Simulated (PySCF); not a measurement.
# Np (neptunium, neutral): B2PLYP calculation

Configuration: [Rn] 5f4 7s2 7p1, one real determinant (an excited configuration). All numbers are calculated (PySCF 2.14, scalar relativity by spin-free X2C-1e, in ANO-RCC-VTZP (9s8p6d4f2g1h, 120 functions)).

* Total energy, PT2 part included: -28773.08 hartree
* One-electron energy: -39026.20 hartree
* Hartree (Coulomb) energy: 10747.36 hartree
* Exchange-correlation energy: -494.10 hartree
* PT2 correlation before scaling by 0.27: -0.50055 hartree
* ⟨S²⟩: 8.9001
* ⟨L²⟩: 36.492
* Sum of ⟨r⟩: 60.27 bohr
* Sum of ⟨r²⟩: 116.6 bohr²
* Traceless quadrupole moment −½Σ⟨3z² − r²⟩ along its main axis: -11.6 e·bohr²
* Langevin diamagnetic susceptibility: -92.3 ×10⁻⁶ cm³/mol
* Time after the integrals: roughly 16 core-seconds

| shell | electrons | mean orbital energy (hartree) | spread (hartree) | rms radius, mean of both spins (bohr) |
| --- | --- | --- | --- | --- |
| 1s α | 1 | -4371.31041 | 0 | 0.0150 |
| 1s β | 1 | -4371.30995 | 0 | 0.0150 |
| 2s α | 1 | -824.19043 | 0 | 0.0609 |
| 2s β | 1 | -824.18962 | 0 | 0.0609 |
| 2p α | 3 | -688.38479 | 0.00060 | 0.0575 |
| 2p β | 3 | -688.38387 | 0.00019 | 0.0575 |
| 3s α | 1 | -210.66899 | 0 | 0.155 |
| 3s β | 1 | -210.64880 | 0 | 0.155 |
| 3p α | 3 | -172.62851 | 0.00126 | 0.160 |
| 3p β | 3 | -172.60591 | 0.00249 | 0.160 |
| 3d α | 5 | -137.49979 | 0.00282 | 0.148 |
| 3d β | 5 | -137.47730 | 0.00342 | 0.148 |
| 4s α | 1 | -55.02821 | 0 | 0.334 |
| 4s β | 1 | -55.01431 | 0 | 0.334 |
| 4p α | 3 | -42.42575 | 0.00290 | 0.360 |
| 4p β | 3 | -42.41331 | 0.00363 | 0.360 |
| 4d α | 5 | -29.09411 | 0.00306 | 0.377 |
| 4d β | 5 | -29.08019 | 0.00577 | 0.377 |
| 4f α | 7 | -15.35420 | 0.03182 | 0.375 |
| 4f β | 7 | -15.32485 | 0.00823 | 0.375 |
| 5s α | 1 | -12.69602 | 0 | 0.694 |
| 5s β | 1 | -12.62215 | 0 | 0.694 |
| 5p α | 3 | -8.71330 | 0.00323 | 0.778 |
| 5p β | 3 | -8.61180 | 0.00845 | 0.778 |
| 5d α | 5 | -4.28307 | 0.02260 | 0.921 |
| 5d β | 5 | -4.13017 | 0.01946 | 0.921 |
| 6s α | 1 | -2.16282 | 0 | 1.53 |
| 6s β | 1 | -2.05863 | 0 | 1.53 |
| 6p α | 3 | -1.12399 | 0.00262 | 1.88 |
| 6p β | 3 | -1.04416 | 0.00372 | 1.88 |
| 5f α | 4 | -0.40731 | 0.02624 | 1.49 |
| 7s α | 1 | -0.24504 | 0 | 4.16 |
| 7s β | 1 | -0.21908 | 0 | 4.16 |
| 7p α | 1 | -0.11006 | 0 | 5.42 |

⟨L²⟩ = 36.49 against 56 for a pure K term, so this real determinant mixes terms. Spin-orbit coupling, absent here, splits the open shell strongly. ⟨S²⟩ = 8.90 against 8.75 shows spin contamination.

Densities and radii are taken from the X2C orbitals without a picture-change correction, which distorts them close to the nucleus.

The orbital energies are those of the SCF part of the double hybrid.
